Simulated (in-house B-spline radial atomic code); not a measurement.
Configurations of Sg IX (Sg8+), with energies counted from [Rn] (5f5/2)6 (5f7/2)6. All numbers are computed (Dirac-Hartree-Fock, average of each configuration as written; Fermi nucleus of rms radius 5.96664 fm) with an all-electron radial atomic-structure program (B-spline basis), not measured. Energies include first-order Breit, QED and recoil terms.

Occupations are held fixed; configurations that lie above the ionisation limit could autoionise.

```csv
configuration,E - E(ref) (eV),highest orbital,its <r> (bohr)
[Rn] (5f5/2)5 (5f7/2)7,4.1169,6p3/2,1.306
[Xe] 4f14 5d10 (5f5/2)6 (5f7/2)6 6s2 (6p1/2)2 (6p3/2)3 7s1,53.311,7s1/2,2.082
[Xe] 4f14 5d10 (5f5/2)4 (5f7/2)8 6s2 (6p1/2)2 (6p3/2)3 (10p1/2)1,128.47,10p1/2,7.589
[Xe] 4f14 (5d3/2)4 (5d5/2)5 (5f5/2)5 (5f7/2)7 6s2 6p6 (7p3/2)1,254.39,7p3/2,2.51
```

(1) Order these further configurations by energy, lowest first.
A. [Rn] (5f5/2)4 (5f7/2)8
B. [Xe] 4f14 (5d3/2)3 (5d5/2)6 (5f5/2)4 (5f7/2)8 6s2 6p6 (7f7/2)1
C. [Xe] 4f14 (5d3/2)4 (5d5/2)5 (5f5/2)4 (5f7/2)8 6s2 6p6 (6d3/2)1
D. [Xe] 4f14 (5d3/2)3 (5d5/2)6 (5f5/2)6 (5f7/2)6 6s2 6p6 (6f5/2)1

Results:

(1) A (7.3869 eV), C (225.89 eV), D (282.37 eV), B (309.21 eV).

Run times: 9 timed runs behind this took 1.5 to 1.9 s of wall time each (median 1.7 s), on one thread (processor not recorded).
